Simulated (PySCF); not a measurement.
tungsten atom (W), quintet (typed; the unrestricted solution is spin-contaminated) (core potentials on W).

Input for PySCF:
```python
from pyscf import gto, scf, dft

mol = gto.M(
    atom='''
W     0.00000000    0.00000000    0.00000000
''',
    basis='def2-sv(p)',
    ecp={'W': 'def2-sv(p)'},
    spin=4,
    verbose=3,
)

mf = dft.UKS(mol)
mf.xc = 'blyp'
mf.disp = 'd3zero'
mf.kernel()
mf.analyze()
```

### Question
Predict the total energy from BLYP-D3ZERO/def2-SV(P) run with PySCF.

### Answer
-66.900750 Ha

### Question
Estimate the HOMO energy that BLYP-D3ZERO/def2-SV(P) returns for this input.

### Answer
-4.76 eV

### Question
Estimate the number of basis functions that BLYP-D3ZERO/def2-SV(P) returns for this input.

### Answer
25

These values belong to the state on which the SCF converged, which isn't shown to be the lowest.
